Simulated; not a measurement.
Isolated molecules relaxed with PBE0-D4/def2-TZVP; ΔE leaves out vibrations. CBS: MP2 limit from def2 TZ/QZ plus the TZ coupled-cluster correction, frozen cores. Functionals use def2-TZVPP. One conformer a species, not always the lowest.

Reaction (isomerisation): `CBNC[SiH3]` → `BCN[SiH2]C`

```csv
level,ΔE (kJ/mol)
PBE-D4,103.2
PBE,104.2
```

(1) What does CCSD(T)/CBS give? (An estimate is asked.)

Largest T1 diagnostic among the species: 0.012.

Answers

(1) The program gave: +93.3 kJ/mol. The listed levels differ from it by 9.9, 10.9 kJ/mol.

In def2-TZVPP, CCSD(T) changes the Hartree–Fock value by +15.5 kJ/mol (the triples alone add +3.0 kJ/mol) and MP2 changes it by +12.9 kJ/mol. From PBE to PBE0 (25 % exact exchange), in def2-TZVPP and without D4, ΔE moves by −5.3 kJ/mol.

CCSD(T)/CBS has its own doubt, a few kJ/mol and more with outer-core shells, so smaller differences from it don't rank the levels.

Wall-clock times of runs on species here (15 atoms): PBE-D4/def2-TZVPP single point (2 runs), 2.1 to 3.8 s each; CCSD(T)/def2-TZVPP single point (2 runs), 3.5 to 18 min each. They ran on 4 threads of Arm Neoverse V1 or Intel Xeon 6975P-C. The hosts were shared, and the program was a development build.
